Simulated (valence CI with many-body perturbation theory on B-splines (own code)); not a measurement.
Energy levels of Cf LX

Method: valence CI with perturbative core correlation (CI+MBPT): three valence electrons over a frozen Dirac-Fock core [Kr], a basis of 7 s, 7 p, 8 d, 6 f, 4 g, 1 h functions for each j, with the one-electron correlation potential Σ1, the two-electron term Σ2, the three-electron term Σ3, Breit, model QED; selected CI, second order for the rest, scaled by the run's own slope (own B-spline code, finite nucleus).

The last digits are not significant, and no measured levels were compared; by estimate large intervals hold to a few tenths of a per cent, small ones and those within an open d or f shell to about a per cent. The list stops below the first excitations out of the core. Only levels of the ground parity were solved; by the run's estimate the other parity begins above the list, which can be wrong where configurations are misplaced.

Levels 1 to 16 of 16, with energies above the lowest level, (4d3/2^3) J=3/2. "Leading %" is the weight of the configuration and term that name the level; weights of strongly mixed levels are sums over their largest components and can fall short, so below about 35 % the name and the second component can differ from the true leading terms, or belong to a minority configuration. In the jj column 3d3/2^4 stands for four electrons in 3d with j = 3/2. Lifetimes count E1, E2, E3, M1 and M2 decay at the calculated energies, and are blank where another channel may lead or the interval is too uncertain; long ones can be off by a factor of two.

| No. | Configuration | Term | J | E (cm⁻¹) | Leading % | Lifetime | Second component | Leading jj |
| --- | --- | --- | --- | --- | --- | --- | --- | --- |
| 1 | 4d3 | 2D | 3/2 | 0 | 43 |  | 39 % 4d3 4F | 4d3/2^3 (100 %) |
| 2 | 4d3 | 4F | 5/2 | 616620 | 78 | 198 ns | 19 % 4d3 2D | 4d3/2^2 4d5/2 (100 %) |
| 3 | 4d3 | 4P | 3/2 | 641840 | 38 | 256 ns | 34 % 4d3 4F | 4d3/2^2 4d5/2 (100 %) |
| 4 | 4d3 | 2H | 9/2 | 665580 | 50 |  | 40 % 4d3 2G | 4d3/2^2 4d5/2 (100 %) |
| 5 | 4d3 | 2G | 7/2 | 667860 | 51 | 145 μs | 25 % 4d3 4F | 4d3/2^2 4d5/2 (99 %) |
| 6 | 4d3 | 4P | 1/2 | 668470 | 56 | 687 ns | 44 % 4d3 2P | 4d3/2^2 4d5/2 (100 %) |
| 7 | 4d3 | 2D | 5/2 | 781590 | 52 | 2.99 μs | 25 % 4d3 2F | 4d3/2^2 4d5/2 (99 %) |
| 8 | 4d3 | 4F | 7/2 | 1273900 | 72 | 118 ns | 25 % 4d3 2G | 4d3/2 4d5/2^2 (100 %) |
| 9 | 4d3 | 4F | 9/2 | 1299700 | 48 | 199 ns | 40 % 4d3 2H | 4d3/2 4d5/2^2 (100 %) |
| 10 | 4d3 | 4P | 3/2 | 1319000 | 40 | 109 ns | 36 % 4d3 2D | 4d3/2 4d5/2^2 (100 %) |
| 11 | 4d3 | 2P | 1/2 | 1333700 | 56 | 160 ns | 44 % 4d3 4P | 4d3/2 4d5/2^2 (100 %) |
| 12 | 4d3 | 4P | 5/2 | 1334500 | 48 | 186 ns | 30 % 4d3 2D | 4d3/2 4d5/2^2 (99 %) |
| 13 | 4d3 | 2H | 11/2 | 1343900 | 100 | 528 ns |  | 4d3/2 4d5/2^2 (100 %) |
| 14 | 4d3 | 2F | 7/2 | 1382400 | 74 | 416 ns | 24 % 4d3 2G | 4d3/2 4d5/2^2 (100 %) |
| 15 | 4d3 | 2F | 5/2 | 1384300 | 45 | 321 ns | 42 % 4d3 2D | 4d3/2 4d5/2^2 (99 %) |
| 16 | 4d3 | 2D | 3/2 | 1479500 | 85 | 249 ns | 11 % 4d3 2P | 4d3/2 4d5/2^2 (99 %) |

The ionisation energy to 4d2 3F_2 of the next ion comes out as 3829.7 eV (NIST: 3828 ± 7 eV (theoretical)). All 16 levels together are meant to be complete up to 1632400 cm⁻¹.

Run time: the calculation behind this needed 38 s (wall time) on one thread of Arm Neoverse V1. The host was shared with other jobs, which can slow a run.
